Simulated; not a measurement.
Au4+, 75 electrons, occupied as [Xe] 4f13 5d8 (not the ground configuration).

Calculated with a radial shooting solver on a logarithmic mesh with Libxc functionals: scalar-relativistic Kohn-Sham, BLYP, spin-polarised, spherical densities, finite nucleus; open shells are filled with parallel spins first (spin-orbit coupling, left out, can overturn this in heavy ions); Fermi nuclear charge, rms radius 5.4371 fm.

Energy parts (hartree):
total: -19001.4654
kinetic: 21250.2433
electron-nucleus: -47095.6319
Hartree: 7204.6246
exchange-correlation: -360.7013

Orbitals (lengths in bohr, moments of r in powers of bohr; <r^-3> diverges for s and p1/2; r(max) is where P^2 peaks):
[
 {"orbital": "1s up", "occ.": "1", "eigenvalue (hartree)": "-2969.913", "<r^-3>": "-", "r(max)": "0.01042", "<r^2>": "0.0003933", "<1/r>": "95.70"},
 {"orbital": "1s down", "occ.": "1", "eigenvalue (hartree)": "-2969.913", "<r^-3>": "-", "r(max)": "0.01042", "<r^2>": "0.0003933", "<1/r>": "95.70"},
 {"orbital": "2s up", "occ.": "1", "eigenvalue (hartree)": "-526.1057", "<r^-3>": "-", "r(max)": "0.06018", "<r^2>": "0.005996", "<1/r>": "22.44"},
 {"orbital": "2s down", "occ.": "1", "eigenvalue (hartree)": "-526.0977", "<r^-3>": "-", "r(max)": "0.06018", "<r^2>": "0.005996", "<1/r>": "22.44"},
 {"orbital": "2p up", "occ.": "3", "eigenvalue (hartree)": "-455.3232", "<r^-3>": "25480", "r(max)": "0.04981", "<r^2>": "0.005047", "<1/r>": "19.97"},
 {"orbital": "2p down", "occ.": "3", "eigenvalue (hartree)": "-455.3167", "<r^-3>": "25490", "r(max)": "0.04981", "<r^2>": "0.005047", "<1/r>": "19.97"},
 {"orbital": "3s up", "occ.": "1", "eigenvalue (hartree)": "-126.1424", "<r^-3>": "-", "r(max)": "0.1697", "<r^2>": "0.03867", "<1/r>": "8.320"},
 {"orbital": "3s down", "occ.": "1", "eigenvalue (hartree)": "-126.1113", "<r^-3>": "-", "r(max)": "0.1697", "<r^2>": "0.03866", "<1/r>": "8.321"},
 {"orbital": "3p up", "occ.": "3", "eigenvalue (hartree)": "-105.6024", "<r^-3>": "5827", "r(max)": "0.1690", "<r^2>": "0.03974", "<1/r>": "7.592"},
 {"orbital": "3p down", "occ.": "3", "eigenvalue (hartree)": "-105.5705", "<r^-3>": "5829", "r(max)": "0.1690", "<r^2>": "0.03973", "<1/r>": "7.593"},
 {"orbital": "3d up", "occ.": "5", "eigenvalue (hartree)": "-83.60843", "<r^-3>": "723.8", "r(max)": "0.1376", "<r^2>": "0.03293", "<1/r>": "7.144"},
 {"orbital": "3d down", "occ.": "5", "eigenvalue (hartree)": "-83.58122", "<r^-3>": "724.1", "r(max)": "0.1376", "<r^2>": "0.03291", "<1/r>": "7.145"},
 {"orbital": "4s up", "occ.": "1", "eigenvalue (hartree)": "-29.29278", "<r^-3>": "-", "r(max)": "0.3823", "<r^2>": "0.1861", "<1/r>": "3.576"},
 {"orbital": "4s down", "occ.": "1", "eigenvalue (hartree)": "-29.23748", "<r^-3>": "-", "r(max)": "0.3823", "<r^2>": "0.1862", "<1/r>": "3.575"},
 {"orbital": "4p up", "occ.": "3", "eigenvalue (hartree)": "-22.53228", "<r^-3>": "1415", "r(max)": "0.4021", "<r^2>": "0.2121", "<1/r>": "3.233"},
 {"orbital": "4p down", "occ.": "3", "eigenvalue (hartree)": "-22.47947", "<r^-3>": "1413", "r(max)": "0.4022", "<r^2>": "0.2122", "<1/r>": "3.232"},
 {"orbital": "4d up", "occ.": "5", "eigenvalue (hartree)": "-14.41076", "<r^-3>": "154.4", "r(max)": "0.4092", "<r^2>": "0.2398", "<1/r>": "2.903"},
 {"orbital": "4d down", "occ.": "5", "eigenvalue (hartree)": "-14.35843", "<r^-3>": "154.2", "r(max)": "0.4093", "<r^2>": "0.2399", "<1/r>": "2.902"},
 {"orbital": "4f up", "occ.": "7", "eigenvalue (hartree)": "-5.39895", "<r^-3>": "30.30", "r(max)": "0.3724", "<r^2>": "0.2873", "<1/r>": "2.499"},
 {"orbital": "4f down", "occ.": "6", "eigenvalue (hartree)": "-5.34384", "<r^-3>": "30.28", "r(max)": "0.3726", "<r^2>": "0.2874", "<1/r>": "2.498"},
 {"orbital": "5s up", "occ.": "1", "eigenvalue (hartree)": "-6.09880", "<r^-3>": "-", "r(max)": "0.8391", "<r^2>": "0.9277", "<1/r>": "1.491"},
 {"orbital": "5s down", "occ.": "1", "eigenvalue (hartree)": "-6.04101", "<r^-3>": "-", "r(max)": "0.8385", "<r^2>": "0.9263", "<1/r>": "1.493"},
 {"orbital": "5p up", "occ.": "3", "eigenvalue (hartree)": "-4.24539", "<r^-3>": "255.5", "r(max)": "0.9369", "<r^2>": "1.213", "<1/r>": "1.280"},
 {"orbital": "5p down", "occ.": "3", "eigenvalue (hartree)": "-4.18413", "<r^-3>": "256.3", "r(max)": "0.9360", "<r^2>": "1.213", "<1/r>": "1.282"},
 {"orbital": "5d up", "occ.": "5", "eigenvalue (hartree)": "-2.11739", "<r^-3>": "18.26", "r(max)": "1.143", "<r^2>": "2.084", "<1/r>": "0.9640"},
 {"orbital": "5d down", "occ.": "3", "eigenvalue (hartree)": "-2.05823", "<r^-3>": "18.11", "r(max)": "1.143", "<r^2>": "2.113", "<1/r>": "0.9597"}
]

The highest occupied level is 5d down at -56.007 eV. The spin density at the nucleus is -11.537 e/bohr^3 (1s -0.175, 2s -2.629, 3s -9.466, 4s 6.344, 5s -5.611). Spin moment in Bohr magnetons: 3.

Time and hardware: the run behind this took 0.2 s of wall time on one thread (processor not recorded).
